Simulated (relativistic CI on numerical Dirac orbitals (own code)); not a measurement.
# Ac LXX: sensitivity of the levels to the model

Base calculation: Dirac-Coulomb-Breit CI, orbitals from a KLI potential per configuration, model QED, unscaled Slater integrals.

CI space (outside the closed core [Ne]): 3s2 3p6 3d2, 3s2 3p5 3d3, 3s 3p6 3d3, 3s2 3p6 3d 4s, 3s2 3p6 3d 4p, 3s2 3p6 3d 4d, 3s2 3p5 3d2 4s, 3s2 3p6 3d 4f, 3s2 3p5 3d2 4p, 3s2 3p5 3d2 4d, 3s2 3p6 4s2, 3p6 3d4, 3p5 3d5, 3p5 3d4 4s. Double excitations out of closed p, d and f shells are left out; levels of such configurations are missing from the list, as are those of other unlisted configurations, and high levels can miss mixing partners. These lack a partner that the ground configuration has and come out too high: 3s2 3p5 3d2 4p, 3s2 3p5 3d2 4d.

Variants: (1) QED terms removed; (2) non-relativistic limit. Shifts of the energy above 3s2 3p6 3d2 3F_2, in eV, for the lowest level and the first level of each name with at least 55 % of one term (blank where a level changes its place among those of its configuration and J or its character, or is not in the variant):

| Level | Base | Δ(1) | Δ(2) |
| --- | --- | --- | --- |
| 3s2 3p6 3d2 3F_2 | 0.000 | 0.000 | 0.000 |
| 3s2 3p6 3d2 3P_0 | 31.806 | -0.001 | -14.070 |
| 3s2 3p6 3d2 3F_3 | 175.024 | -0.418 | -175.023 |
| 3s2 3p6 3d2 1G_4 | 192.729 | -0.419 |  |
| 3s2 3p6 3d2 3P_1 | 195.573 | -0.414 | -177.837 |
| 3s2 3p6 3d2 3F_4 | 360.199 | -0.834 |  |
| 3s2 3p6 3d2 1S_0 | 403.488 | -0.829 | -342.331 |
| 3s2 3p5 3d3 3I°_7 | 708.380 | +1.140 | -375.298 |
| 3s2 3p5 3d3 3P°_1 | 711.776 | +1.141 |  |

At this charge energies of transitions that change n are usually good to better than 1 %, and those within a shell (Δn = 0) to a few per cent.

Ionisation energy from the two ground configurations alone: base 8311 eV. The NIST ASD value (theoretical) is 8310 eV.

LS names give the leading component of a level, which can be under half, so a name can repeat, a term be missing and a line seem to break the LS rules.

Time and hardware: 3 timed runs behind this needed 0.57 to 1.1 s of wall time each, on one thread of Arm Neoverse V1. The hosts were shared with other jobs, which can slow a run.
